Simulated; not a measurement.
Program: an electronic-structure code.

input.yaml

```yaml
crystal:
  lattice:
    - [6.32, 0.0, 0.0]
    - [0.0, 6.32, 0.0]
    - [0.0, 0.0, 6.32]
  atoms:
    - { symbol: Mo, position: [-0.00189917, 0.00130896, -0.00229598] }
    - { symbol: W, position: [0.50159391, 0.00076261, -0.00175249] }
    - { symbol: W, position: [-0.00134906, 0.49782065, -0.0017453] }
    - { symbol: W, position: [-0.00134623, 0.00076198, 0.50119258] }
    - { symbol: W, position: [0.25005313, 0.24927261, 0.24965008] }
    - { symbol: W, position: [0.50260958, 0.49680009, -0.00237269] }
    - { symbol: W, position: [0.50261043, 0.00138626, 0.50220719] }
    - { symbol: W, position: [0.75052626, 0.24889134, 0.2497335] }
    - { symbol: W, position: [-0.00196825, 0.49680546, 0.50221235] }
    - { symbol: W, position: [0.24979687, 0.74961917, 0.24939575] }
    - { symbol: W, position: [0.2501256, 0.24888798, 0.75012535] }
    - { symbol: W, position: [0.50173315, 0.49768302, 0.50133144] }
    - { symbol: W, position: [0.75014198, 0.74936564, 0.24965182] }
    - { symbol: W, position: [0.25005293, 0.74936159, 0.74974381] }
    - { symbol: W, position: [0.75052616, 0.74928622, 0.75012641] }
basis:
  ecutwfc: 420.0
kpoints:
  mp_grid: { grid: [3, 3, 3] }
hamiltonian:
  xc: pbesol
  pseudopotentials: { kind: paw, paw: { folder: soft_1 } }
scf:
  occupations: { method: gaussian, width: 0.1 }
  lower_state_search: "off"
  max_iter: 87
neb:
  images: 4
  f_tol: 0.05
  max_iterations: 8
  order_check: false
  climbing: immediate
  final_atoms:
    - { symbol: Mo, position_ang: [-0.24805257, 0.24805257, -0.24805257] }
    - { symbol: W, position_ang: [0.5000839, 0.00024354, -0.00024354] }
    - { symbol: W, position_ang: [-0.00024354, 0.4999161, -0.00024354] }
    - { symbol: W, position_ang: [-0.00024354, 0.00024354, 0.5000839] }
    - { symbol: W, position_ang: [0.24790121, 0.24803452, 0.24790121] }
    - { symbol: W, position_ang: [0.50018798, 0.49981202, 7.73e-06] }
    - { symbol: W, position_ang: [0.50018798, -7.73e-06, 0.50018798] }
    - { symbol: W, position_ang: [0.75173575, 0.24826425, 0.24833613] }
    - { symbol: W, position_ang: [7.73e-06, 0.49981202, 0.50018798] }
    - { symbol: W, position_ang: [0.24821114, 0.75178886, 0.24821114] }
    - { symbol: W, position_ang: [0.24833613, 0.24826425, 0.75173575] }
    - { symbol: W, position_ang: [0.5002854, 0.4997146, 0.5002854] }
    - { symbol: W, position_ang: [0.75196548, 0.75209879, 0.24790121] }
    - { symbol: W, position_ang: [0.24790121, 0.75209879, 0.75196548] }
    - { symbol: W, position_ang: [0.75173575, 0.75166387, 0.75173575] }
```

Command:

```bash
$ dft run input.yaml --threads 4 --pin off --max-ram 10240MiB --backend cpu --events-out ev --progress --plain --runs-dir out
```

Question: What happens when this is run?

Answer: The input was rejected before any iteration.

```
Error: 15 input errors — fix all and re-run
  1. invalid value for `neb.final_atoms`: atom 0 takes position alone, and under basis.gaussian position_ang alone
  2. invalid value for `neb.final_atoms`: atom 1 takes position alone, and under basis.gaussian position_ang alone
  3. invalid value for `neb.final_atoms`: atom 2 takes position alone, and under basis.gaussian position_ang alone
  4. invalid value for `neb.final_atoms`: atom 3 takes position alone, and under basis.gaussian position_ang alone
  5. invalid value for `neb.final_atoms`: atom 4 takes position alone, and under basis.gaussian position_ang alone
  6. invalid value for `neb.final_atoms`: atom 5 takes position alone, and under basis.gaussian position_ang alone
  7. invalid value for `neb.final_atoms`: atom 6 takes position alone, and under basis.gaussian position_ang alone
[...]
 13. invalid value for `neb.final_atoms`: atom 12 takes position alone, and under basis.gaussian position_ang alone
 14. invalid value for `neb.final_atoms`: atom 13 takes position alone, and under basis.gaussian position_ang alone
 15. invalid value for `neb.final_atoms`: atom 14 takes position alone, and under basis.gaussian position_ang alone
```

The PBEsol path search behind this (15 atoms in its input) lasted 0.03 s of wall time on 4 threads of Arm Neoverse V1. The host was shared with other jobs. The program was a development build.
